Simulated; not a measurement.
Exchange energies: the exact (Fock) value of the Kohn-Sham orbitals and density-functional approximations, as 100 (|E| - |E exact|)/|E exact|, negative where the magnitude is too small. Species: Ge14+ [Ar]; K [Ar] 4s1; Ra+ [Rn] 7s1. Method: non-relativistic Kohn-Sham, exchange-only LDA, spin-polarised, spherical densities, point nucleus; computed with a radial shooting solver on a logarithmic mesh with Libxc functionals. Every spin shell is full or empty, so the densities are truly spherical. Functionals are evaluated on that one density, not self-consistently.

| functional | Ge14+ | K | Ra+ |
|---|---|---|---|
| exact (hartree) | -63.0786 | -32.5582 | -401.045 |
| LDA | -6.83 | -7.47 | -3.68 |
| OPTX | +0.48 | +0.12 | +1.96 |
| WC | -1.26 | -1.45 | -0.63 |
| APBE | +0.53 | +0.58 | +0.19 |
| TPSS | +0.13 | +0.18 | -0.49 |
| revTPSS | -0.63 | -0.53 | -0.93 |
| MS2 | -0.10 | +0.02 | -0.71 |
| Tao-Mo | -0.36 | -0.21 | -0.87 |

Run times: 3 timed runs behind this needed 0.16 to 0.46 s of wall time each, on one thread (processor not recorded).
